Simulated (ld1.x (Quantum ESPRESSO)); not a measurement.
Pseudopotential generation for boron (B): RRKJ, PBEsol, scalar-relativistic.

boron, norm-conserving RRKJ (Kleinman–Bylander form), made with ld1.x (Quantum ESPRESSO) 7.5 (PBEsol, scalar-relativistic). Core none, reference 1s2 2s2 2p1. Waves: 1s (bound): rc 0.30 bohr; 2p (bound): rc 2.75 bohr; 3d channel at 0.3 Ry: rc 3.00 bohr. Local part: all-electron potential smoothed inside 1.65 bohr (lloc = -1). Core correction: none. rho0 = 0.001.

Occupied shells without a wave of their own: 2s. They enter only through the test configuration that unscreens the potential.

All-electron outer shells of the reference configuration (PBEsol, scalar-relativistic, ld1.x):

```tsv
shell	level (eV)	outermost node (bohr)	outermost maximum (bohr)
1s	-179.55	–	0.21
2s	-9.36	0.46	1.52
2p	-3.56	–	1.59
```

(1) Does the generator finish with these settings?

Answers

(1) No. ld1.x (Quantum ESPRESSO) 7.5 stopped with "run_pseudo: Errors in PS-KS equation": the pseudo-atom solver did not find the valence states with the expected number of nodes, which is the usual sign of a ghost state. Before that it printed "Warning: n=1, l=0 expected 0 nodes, found 1".

Time and hardware: the run behind this lasted 0.35 s of wall time on one thread (processor not recorded).
